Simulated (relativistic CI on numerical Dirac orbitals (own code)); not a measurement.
The 59-electron sequence from Es XLI to Lr XLV

These numbers are calculated, not measured: Dirac-Coulomb-Breit CI, orbitals from a KLI potential per configuration, QED by a radiative potential, unscaled Slater integrals (own radial code, finite nucleus).

CI space (outside the closed core [Kr] 4d10): 4f11 5s2, 4f13, 4f12 5s, 4f5 5s2 5p6, 4f12 5p, 4f12 5d, 4f10 5s2 6s. The list is cut by size and lacks configurations that can hold low levels.

Energies above each ion's lowest level, in eV. Levels are followed by their leading LS label, which can pass from one level to another where the coupling changes.

| Ion | 4f13 2F°_7/2 | 4f13 2F°_5/2 | 4f12 5s 4H_13/2 | 4f12 5s 2H_11/2 | 4f12 5s 4F_9/2 | 4f12 5s 2F_7/2 | 4f12 5s 2D_5/2 |
| --- | --- | --- | --- | --- | --- | --- | --- |
| Es XLI | 0 | 18.292 | 263.56 | 265.4 | 265.81 | 266.98 | 272.85 |
| Fm XLII | 0 | 19.462 | 277.02 | 278.89 | 279.3 | 280.49 | 286.5 |
| Md XLIII | 0 | 20.684 | 290.42 | 292.33 | 292.73 | 293.95 | 300.08 |
| No XLIV | ? | ? | ? | ? | ? | ? | ? |
| Lr XLV | 0 | 23.294 | 316.99 | 318.98 | 319.37 | 320.64 | 327.02 |

Q: Fill in the row of No XLIV.

A: 4f13 2F°_7/2 0, 4f13 2F°_5/2 21.961, 4f12 5s 4H_13/2 303.75, 4f12 5s 2H_11/2 305.7, 4f12 5s 4F_9/2 306.09, 4f12 5s 2F_7/2 307.34, 4f12 5s 2D_5/2 313.59 (eV).

The lowest level keeps the configuration 4f13 and J = 7/2 throughout.

Between Z = 100 and 103 the energy of 4f13 2F°_5/2 follows a local power law Z^6.1. For orientation: electrostatic splittings inside a shell grow about linearly with the screened charge, excitations that change n as its square, and fine structure as its fourth power; written in Z itself the exponents are larger, since the screened charge grows faster in proportion.

Run times: 5 timed runs behind this took 0.76 to 0.8 s of wall time each (median 0.77 s), on one thread (processor not recorded).
